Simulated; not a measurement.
`BO[SiH](C)Br` + `[CH3][SnH]([F])[SH]` → `C[S][SnH]([CH3])[F]` + `BO[SiH2]Br`  (substitution at a C–Si bond)

Calculated with an electronic-structure code (gas phase, PBE0-D4/def2-TZVP geometries, no zero-point term in ΔE). CCSD(T)/CBS adds triple-zeta CCSD(T) − MP2 to the extrapolated MP2 energy (def2 sets, frozen cores). Functionals use def2-TZVPP. B3LYP here is the variant with VWN-RPA as its local correlation; programs differ in this. def2 core potentials past Kr. For Br, Sn outer-core shells are correlated without core-valence functions, which leaves a few kJ/mol of doubt a bond. Scalar relativity is left out up to krypton. One conformer a species, not always the lowest.

**Question.** Is it downhill or uphill in electronic energy at CCSD(T)/CBS, and by how much? (Estimate.)

**Answer.** The calculation gave: Uphill: ΔE = +73.0 kJ/mol.

**Question.** What do these levels give: B3LYP-D4, ωB97M-V, PBE, r2SCAN, B3LYP, MP2/def2-TZVPP, HF/def2-QZVPP, MP2/def2-QZVPP, SCS-MP2/def2-QZVPP, HF/CBS(def2), MP2/CBS(def2), CCSD/CBS(def2)? (Estimate.)

**Answer.** Computed: B3LYP-D4 72.9, ωB97M-V 77.0, PBE 72.9, r2SCAN 77.9, B3LYP 72.8, MP2/def2-TZVPP 74.4, HF/def2-QZVPP 71.4, MP2/def2-QZVPP 73.8, SCS-MP2/def2-QZVPP 70.3, HF/CBS(def2) 71.4, MP2/CBS(def2) 73.3, CCSD/CBS(def2) 73.8 kJ/mol.

Largest T1 diagnostic among the species: 0.013.

Wall-clock times of runs on species here: PBE0-D4/def2-TZVP vibrational analysis (3 runs), 89 s to 2.8 min each. They ran on 2 to 4 threads of AMD EPYC 7R13 or Arm Neoverse V2 (where recorded), plus one NVIDIA H100 GPU for one of the runs. Some shared hosts and GPUs; development build.
